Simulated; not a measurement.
## Cost against result

Saddle point of CH8SSi2, singlet (CH₈SSi₂ ([CH3][SiH]([SiH3])[SH]) → CH₄SSi ([CH3][SiH][S]) + SiH₄; bonds formed: Si2–H4; bonds broken: Si1–Si2, S3–H4), PBE0-D4/def2-TZVP structure:

Si1  (-0.553, -0.352, -0.851)
Si2  (1.714, 0.247, 0.281)
S3  (-0.417, -2.328, -1.286)
H4  (0.821, -1.153, -0.483)
H5  (-0.352, 0.675, -1.911)
C6  (-1.661, 0.281, 0.497)
H7  (1.846, -0.276, 1.663)
H8  (1.376, 1.695, 0.311)
H9  (2.961, 0.034, -0.493)
H10  (-2.692, 0.149, 0.150)
H11  (-1.543, -0.309, 1.407)
H12  (-1.500, 1.339, 0.713)
(Å)

Barriers are electronic and count from the start structure reached by relaxing down the imaginary mode.

Computed with an electronic-structure code (basis: as named in each row); correlated methods freeze the cores. B3LYP uses VWN-RPA correlation. Extrapolation: Hartree–Fock as exp(−7.88 √X), correlation as X^−2.97.

Times are rough, for one single point on 4 threads of a shared host (Arm Neoverse V2).

The estimate by CCSD(T) at an estimated basis limit (MP2 extrapolated from triple and quadruple zeta, plus CCSD(T) − MP2 in triple zeta) is 50.51 kcal/mol.

| method | basis | time (s) | barrier (kcal/mol) | method less estimate |
| --- | --- | --- | --- | --- |
| HF | STO-3G | under 1 | 139.85 | 89.34 |
| PBE-D4 | STO-3G | under 1 | 99.01 | 48.50 |
| SPW92 | def2-SVP | under 1 | 42.89 | -7.62 |
| B3LYP-D4 | 6-31G | under 1 | 62.68 | 12.17 |
| PBE-D4 | def2-SVP | under 1 | 45.52 | -4.99 |
| PBE0-D4 | def2-SVP | under 1 | 50.77 | 0.26 |
| SPW92 | def2-TZVPP | 1 | 40.25 | -10.26 |
| BLYP-D4 | def2-TZVPP | 2 | 45.27 | -5.24 |
| PBE-D4 | def2-TZVPP | 2 | 42.92 | -7.59 |
| BHLYP-D4 | def2-TZVPP | 2 | 54.98 | 4.47 |
| B3LYP-D4 | def2-TZVPP | 2 | 49.15 | -1.36 |
| CCSD(T) | def2-SVP | 3 | 57.46 | 6.95 |
| PBE0-D4 | def2-TZVPP | 3 | 47.81 | -2.70 |
| CAM-B3LYP-D4 | def2-TZVPP | 3 | 52.77 | 2.26 |
| r2SCAN-D4 | def2-TZVPP | 4 | 45.06 | -5.45 |
| RPA on PBE | def2-TZVPP | 4 | 51.41 | 0.90 |
| wB97M-V | def2-SVP | 4 | 54.50 | 3.99 |
| r2SCAN0-D4 | def2-TZVPP | 4 | 48.73 | -1.78 |
| PBE-QIDH | def2-TZVPP | 5 | 50.80 | 0.29 |
| B2PLYP | def2-TZVPP | 5 | 50.09 | -0.42 |
| wB97X-V | def2-TZVPP | 7 | 53.86 | 3.35 |
| B97M-V | def2-TZVPP | 8 | 46.15 | -4.36 |
| wB97M-V | def2-TZVPP | 8 | 51.36 | 0.85 |
| MP2 | def2-QZVPP | 19 | 48.67 | -1.84 |
| CCSD(T) | def2-TZVPP | 95 | 51.92 | 1.41 |

All methods are single points on the PBE0-D4 structures.

The T1 diagnostic stays at or below 0.016.

Labels in which every atom is bracketed show which atoms are joined, not bond orders.
